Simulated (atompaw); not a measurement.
# Building the PAW (atompaw) potential for tellurium (Te) (PBE, scalar-relativistic).

* Element: tellurium (Te)
* Generator: atompaw 4.2.0.5
* Type: PAW
* Functional: PBE
* Relativity: scalar-relativistic
* Frozen core: [Kr] 4d10
* Valence charge: 6
* Reference configuration: 5s2 5p4
* Partial waves: 5s (bound): rc 1.80 bohr; 5s channel at -0.65 Ry: rc 1.80 bohr; 5p (bound): rc 1.80 bohr; 5p channel at 0.05 Ry: rc 1.80 bohr; 5d channel at 0.25 Ry: rc 1.35 bohr; 5d channel at 0.65 Ry: rc 1.80 bohr
* Local potential: bessel scheme, radius 1.65 bohr
* Core correction: smooth core density matched at 1.30 bohr
* Augmentation charge: besselshape compensation charge, radius 1.70 bohr; PAW radius 1.80 bohr; waves and projectors: modrrkj vanderbiltortho

All-electron outer shells of the reference configuration (PBE, scalar-relativistic, ld1.x):

```csv
shell,level (eV),outermost node (bohr),outermost maximum (bohr)
4p,-114.41,0.38,0.74
4d,-41.65,0.36,0.81
5s,-15.11,0.91,1.80
5p,-5.95,1.00,2.17
```

Problem. Does this generation succeed?

Solution. No. atompaw 4.2.0.5 stopped with "atompaw: The overlap operator has at least one negative eigenvalue!": the overlap operator built from these waves and projectors is not positive definite.

Time and hardware: the atompaw run behind this lasted 2.8 s of wall time on one thread (processor not recorded).
